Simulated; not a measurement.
One change: `CO[SiH](F)[Se]C` becomes `CO[SiH](F)S[SiH2]Cl`.

PBE0-D4/def2-TZVP geometries, multiplicity 1. Each molecule was computed in one conformer, which needn't be the lowest.

Scalar relativity is left out up to krypton.

```
                                          property  `CO[SiH](F)[Se]C`
               LUMO energy (B3LYP/def2-TZVPP) / eV              -0.46
                 LUMO energy (PBE/def2-TZVPP) / eV              -1.11
               HOMO energy (B3LYP/def2-TZVPP) / eV              -6.66
               HOMO–LUMO gap (PBE/def2-TZVPP) / eV               4.64
size of the dipole moment (ωB97M-V/def2-TZVPP) / D               2.42
           HOMO–LUMO gap (ωB97M-V/def2-TZVPP) / eV              10.64
```

(1) Give the same properties after the change, and the shifts. (Best estimate.)

Answers

(1) Computed: 
| property | `CO[SiH](F)S[SiH2]Cl` | shift |
| --- | --- | --- |
| LUMO energy (B3LYP/def2-TZVPP) / eV | -0.33 | 0.13 |
| LUMO energy (PBE/def2-TZVPP) / eV | -1.03 | 0.08 |
| HOMO energy (B3LYP/def2-TZVPP) / eV | -7.79 | -1.13 |
| HOMO–LUMO gap (PBE/def2-TZVPP) / eV | 5.78 | 1.14 |
| size of the dipole moment (ωB97M-V/def2-TZVPP) / D | 1.46 | -0.96 |
| HOMO–LUMO gap (ωB97M-V/def2-TZVPP) / eV | 11.93 | 1.29 |

With PBE0 the HOMO falls by 1.17 eV and the LUMO rises by 0.07 eV, so the gap widens by about 1.24 eV. PBE moves the HOMO by -1.06 eV and ωB97M-V by -1.17 eV. Dipoles are sizes alone; their direction can turn.

B3LYP here is the variant with VWN-RPA as its local correlation; programs differ in this.

Spin–orbit coupling is left out; it splits and shifts lone-pair levels of the heavy atoms by tenths of an eV.

Positive LUMOs are unbound, so they and the gaps depend on the basis.

Wall times of runs on species here (13 atoms): PBE0-D4/def2-TZVPP single point (2 runs), 2.4 to 8.5 s each; wB97M-V/def2-TZVPP single point (2 runs), 9 s each; PBE0-D4/def2-TZVP relaxation (2 runs), 1.7 to 2.8 min each. They ran on one NVIDIA H100 GPU, with 2 threads of AMD EPYC 7R13. The hosts and some GPUs were shared, and the program was a development build.
